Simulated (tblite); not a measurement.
Method: GFN2-xTB as coded in tblite; computed harmonic values from a numerical Hessian at the method's own geometry, unscaled. Against measured fundamentals such values can be off by several per cent, at times by over 20. Modes of hydrogen on phosphorus and silicon can be 10 to 20 % off. One conformer each. Thermal functions are those of the rigid rotor and harmonic oscillator, without mixing of conformers.

Task: Order these by their zero-point energy, highest first (kcal/mol).
A. `C=CC[P@](=C)(C)P`
B. `O=C1CO[C@H](CO)[SiH2]1`
C. `[H]/N=C/C/C=C(/C)CN=C`
D. `C/C=C/P(C)CP`
E. `CCCCC1C=C1`
F. `C=C[PH](C)(CC)CC`

Result: F (136.0), C (110.2), E (105.3), D (94.5), A (92.6), B (71.7).

| SMILES | atoms | mass (u) | symmetry number | modes under 300 cm⁻¹ | ZPE (kcal/mol) | S translation (cal/(mol K)) | S rotation | S vibration | S | Cp |
| --- | --- | --- | --- | --- | --- | --- | --- | --- | --- | --- |
| C=C[PH](C)(CC)CC | 25 | 132.11 | 1 | 11 | 136.0 | 38.6 | 28.1 | 25.1 | 91.8 | 35.0 |
| [H]/N=C/C/C=C(/C)CN=C | 21 | 124.10 | 1 | 8 | 110.2 | 38.4 | 28.0 | 22.8 | 89.3 | 29.7 |
| CCCCC1C=C1 | 19 | 96.09 | 1 | 6 | 105.3 | 37.6 | 26.7 | 15.4 | 79.8 | 23.6 |
| C/C=C/P(C)CP | 19 | 134.04 | 1 | 10 | 94.5 | 38.6 | 28.3 | 24.0 | 90.9 | 30.9 |
| C=CC[P@](=C)(C)P | 19 | 134.04 | 1 | 10 | 92.6 | 38.6 | 27.9 | 22.4 | 88.9 | 32.0 |
| O=C1CO[C@H](CO)[SiH2]1 | 16 | 132.02 | 1 | 4 | 71.7 | 38.6 | 27.7 | 14.6 | 80.9 | 26.4 |

Entropies and Cp are for 200 K and 1 bar.

Time and hardware: 4 of the runs behind this (GFN2-xTB harmonic vibrations; inputs of 16 to 25 atoms) took 0.48 to 1.1 s of wall time each, on one thread of various Arm Neoverse processors. The hosts were shared with other jobs, which can slow a run.
